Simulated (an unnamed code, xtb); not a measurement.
One start relaxed at several levels (xtb for GFN2-xTB, else the unnamed code in def2-TZVP; the unnamed code runs unrestricted): C3H9O2Si (intended: SMILES CO[Si](C)OC), torsions set: C1-O2-Si3-C4 = 0 deg, C4-Si3-O5-C6 = 60 deg.

```xyz
15

C      1.5052    -2.0409     0.3817
O      1.4590    -0.8722    -0.3672
Si     0.6178     0.5172    -0.1022
C     -0.3951     0.3373     1.5124
O     -0.2938     0.6956    -1.4288
C     -1.2290     1.6984    -1.7412
H      0.5129    -2.4920     0.4719
H      2.1714    -2.7372    -0.1278
H      1.8890    -1.8448     1.3858
H     -1.1476    -0.4424     1.3945
H      0.2476     0.0637     2.3459
H     -0.9078     1.2563     1.7791
H     -0.9101     2.1971    -2.6585
H     -1.3162     2.4312    -0.9397
H     -2.2034     1.2327    -1.9058
```
Charge 0, spin multiplicity 2.

Bonds are judged by distance (1.2 times the sum of covalent radii, 1.32 for bridging hydrogen, 1.5 where pieces are held stiffly; atoms across a flat four-ring of two O, N, S or halogen bridges, and doubly bridged s-block atoms, are not joined).

The multiplicity alone is fixed; the levels may sit in different spatial states.

| level | first stationary point | lowering from it (kcal/mol) | final structure | point group | C–O bonds (Å) | C–Si bonds (Å) | O–Si bonds (Å) | lowest mode (cm⁻¹) | rough cost (core-s, shared machine) |
|---|---|---|---|---|---|---|---|---|---|
| GFN2-xTB | minimum | 0.0 | same bonds | Cs | 1.387 | 1.917 | 1.631 | 63 | - |
| PBE | minimum | 0.0 | same bonds | Cs | 1.423 | 1.896 | 1.663 | 43 | 700 |
| B3LYP (VWN5) | minimum | 0.0 | same bonds | Cs | 1.416 | 1.892 | 1.648 | 40 | 2000 |

GFN2-xTB: Another start of this set ends 0.24 kcal/mol lower at this level (same bonds; that end against this one: another conformation, C–O–Si–O torsions 37/174° against 177°; C1).
GFN2-xTB: This xTB method has no spin polarisation; the multiplicity only sets the occupations.
PBE: Another start of this set ends 2.13 kcal/mol lower at this level (same bonds; that end against this one: another conformation, C–O–Si–O torsions 51/172° against 179°; C1).
PBE, B3LYP (VWN5): At the end point <S²> = 0.75.
B3LYP (VWN5): Another start of this set ends 2.22 kcal/mol lower at this level (same bonds; that end against this one: another conformation, C–O–Si–O torsions 50/172° against 177°; C1).
